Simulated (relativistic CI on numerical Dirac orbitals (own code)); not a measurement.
# Hs XVI: computed level list

Computed by Dirac-Coulomb-Breit CI, KLI orbitals optimised for each configuration, model QED, unscaled Slater integrals (own radial code, finite nucleus).

CI space (outside the closed core [Xe] 4f14 5d10): 5f7.6s2.6p6, 5f9.6s2.6p4, 5f8.6s2.6p5, 5f8.6s.6p6, 5f9.6s.6p5, 5f6.6s2.6p6.7s, 5f8.6p6.7s, 5f6.6s2.6p6.8s. Levels of other configurations are missing.

```csv
No.,Configuration,Term,J,E (eV),%,Next component (%)
1,5f9(4I°).6p4(3P),6K°,19/2,0.0000,39,39 8I°
2,5f9(4I°).6p4(3P),6I°,17/2,1.5552,37,23 8H°
3,5f9(6H°).6p4(3P),6H°,15/2,1.6250,41,24 4I°
4,5f9(4F°).6p4(3P),6G°,13/2,1.6835,33,27 4H°
5,5f9(4G°).6p4(3P),6H°,15/2,2.2649,35,22 8G°
6,5f9(4F°).6p4(1D),4G°,11/2,2.9104,28,21 6F°
7,5f9(4I°).6p4(1D),4H°,13/2,3.0003,28,27 6G°
8,5f9(4F°).6p4(3P),4D°,7/2,3.0473,25,18 4F°
9,5f9(4F°).6p4(3P),4F°,9/2,3.4853,27,13 6F°
10,5f9(4G°).6p4(3P),6G°,13/2,3.4895,29,22 4H°
11,5f9(4I°).6p4(1D),4G°,11/2,3.8319,25,15 6F°
12,5f9(2P°).6p4(1D),2D°,5/2,4.1058,17,16 4P°
13,5f9(2D°).6p4(3P),4P°,1/2,4.1599,30,20 2P°
14,5f9(4G°).6p4(1D),4F°,9/2,4.2180,21,14 4G°
15,5f9(6H°).6p4(3P),8I°,17/2,4.3111,36,26 6K°
16,5f9(4G°).6p4(3P),4G°,11/2,4.3403,29,16 6F°
17,5f9.6s2.6p4,6H°,15/2,4.7232,23,22 8G°
18,5f9(2P°).6p4(3P),4D°,7/2,4.9211,20,14 4F°
19,5f9(4F°).6p4(3P),4D°,5/2,5.0277,16,15 2D°
20,5f9.6s2.6p4,4D°,3/2,5.1845,14,14 4P°
21,5f9.6s2.6p4,4D°,7/2,5.3480,19,13 2F°
22,5f9(6H°).6p4(1D),6H°,13/2,5.3669,31,21 8H°
23,5f9.6s2.6p4,4G°,11/2,5.6002,16,16 6G°
24,5f9(4I°).6p4(1S),4I°,15/2,5.6291,27,26 6H°
25,5f9(2K°).6p4(3P),4L°,19/2,5.7328,21,18 8I°
26,5f9(2F°).6p4(3P),4F°,9/2,5.7495,17,14 6D°
27,5f9(6H°).6p4(1D),6G°,11/2,5.9303,21,18 6H°
28,5f9(2D°).6p4(3P),4D°,5/2,5.9806,13,12 2D°
29,5f9(2F°).6p4(3P),4F°,7/2,6.1462,16,14 4D°
30,5f9(2D°).6p4(3P),4F°,9/2,6.1810,23,12 6D°
```

Energies count from the lowest computed level; ° marks odd parity. Percentages are summed over parent terms; the parents shown are those of the largest component, closed shells are left out there.

The mean weight of the leading LS term, summed over parents, in these 30 levels is 25 %, and that of the leading jj configuration (from the same eigenvectors) 74 %, so jj coupling describes them better and the LS labels are nominal.

At this charge energies of transitions that change n are usually good to better than 1 %, and those within a shell (Δn = 0) to a few per cent. Terms inside the open d or f shell come out 10 to 20 % too wide with unscaled integrals. Levels and lines within the n = 5 or 6 shells can be off by up to 10 % or somewhat more, and those that change n by about 2 %, since core polarisation is missing. The computed lowest level isn't the tabulated ground level, which NIST ASD gives as 5f7 8S°7/2.

LS names give the leading component of a level, which can be under half, so a name can repeat, a term be missing and a line seem to break the LS rules.

The run behind this took 15 s (wall time) on one thread (processor not recorded).
